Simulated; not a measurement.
C$_{3}$H$_{6}$Cl, doublet, geometry from GFN2-xTB; the program with CCSD/STO-3G.

Starting point, a job that works:

The program was given this input:
Input:
```yaml
crystal:
  periodic: [false, false, false]
  atoms:
    - {symbol: C, position_ang: [1.01004519, -0.59141257, 0.01804838]}
    - {symbol: C, position_ang: [2.39623104, -0.09879675, -0.00017113]}
    - {symbol: C, position_ang: [0.02437817, 0.59306770, -0.01533662]}
    - {symbol: H, position_ang: [0.81435877, -1.16953832, 0.92361527]}
    - {symbol: H, position_ang: [0.80953602, -1.21837179, -0.85418657]}
    - {symbol: Cl, position_ang: [-1.66354710, 0.01486371, -0.00038923]}
    - {symbol: H, position_ang: [2.86745217, 0.16131528, -0.92770128]}
    - {symbol: H, position_ang: [2.89985337, 0.14732831, 0.91380985]}
    - {symbol: H, position_ang: [0.15203642, 1.22921107, 0.85976434]}
    - {symbol: H, position_ang: [0.15313749, 1.18022195, -0.92392847]}
basis:
  gaussian:
    orbitals: STO-3G
magnetization: {spin_polarized: true, initial_magnetization: 1}
correlation: {method: ccsd}
```

It converges to -570.43606 Eh.

Edit:
```diff
     orbitals: STO-3G
-magnetization: {spin_polarized: true, initial_magnetization: 1}
 correlation: {method: ccsd}
```

What does the program do after this edit?

The magnetization block was left out for an open shell. The run ends without an error and gives nearly the same energy, -17.9 µEh from the correct input's -570.43606 Eh.

Edit:
```diff
 magnetization: {spin_polarized: true, initial_magnetization: 1}
-correlation: {method: ccsd}
+correlation: {method: ccsd, frozen_orbitals: {"C": 0}}
```

What does the program do after this edit?

frozen_orbitals names only one element. The program stops before any SCF cycle: `Error: "frozen_orbitals" has no count for H`.

Edit:
Input:
```diff
   atoms:
-    - {symbol: C, position_ang: [1.01004519, -0.59141257, 0.01804838]}
-    - {symbol: C, position_ang: [2.39623104, -0.09879675, -0.00017113]}
-    - {symbol: C, position_ang: [0.02437817, 0.59306770, -0.01533662]}
-    - {symbol: H, position_ang: [0.81435877, -1.16953832, 0.92361527]}
-    - {symbol: H, position_ang: [0.80953602, -1.21837179, -0.85418657]}
-    - {symbol: Cl, position_ang: [-1.66354710, 0.01486371, -0.00038923]}
-    - {symbol: H, position_ang: [2.86745217, 0.16131528, -0.92770128]}
-    - {symbol: H, position_ang: [2.89985337, 0.14732831, 0.91380985]}
-    - {symbol: H, position_ang: [0.15203642, 1.22921107, 0.85976434]}
-    - {symbol: H, position_ang: [0.15313749, 1.18022195, -0.92392847]}
+    - {symbol: C, position_ang: [1.90870878, -1.11760778, 0.03410650]}
+    - {symbol: C, position_ang: [4.52822040, -0.18669880, -0.00032339]}
+    - {symbol: C, position_ang: [0.04606806, 1.12073553, -0.02898201]}
+    - {symbol: H, position_ang: [1.53891504, -2.21010712, 1.74537990]}
+    - {symbol: H, position_ang: [1.52980137, -2.30238900, -1.61417868]}
+    - {symbol: Cl, position_ang: [-3.14364841, 0.02808834, -0.00073554]}
+    - {symbol: H, position_ang: [5.41869928, 0.30484170, -1.75310134]}
+    - {symbol: H, position_ang: [5.47992867, 0.27841016, 1.72685035]}
+    - {symbol: H, position_ang: [0.28730719, 2.32287227, 1.62471913]}
+    - {symbol: H, position_ang: [0.28938792, 2.23029625, -1.74597177]}
 basis:
```

What does the program do after this edit?

Coordinates in bohr were typed under position_ang. The run ends without an error, but with the wrong result: -569.14272 Eh against -570.43606 Eh for the correct input (811.6 kcal/mol). Signs: <S^2> 5.89 in place of 0.76.

Edit:
```diff
   gaussian:
-    orbitals: STO-3G
+  orbitals: STO-3G
 magnetization: {spin_polarized: true, initial_magnetization: 1}
```

What does the program do after this edit?

The block under gaussian lost its indent. The program stops before any SCF cycle: `Error: YAML parse error: error: line 15 column 11: 'gaussian:' is empty; name the basis at 'orbitals', or remove the key`.
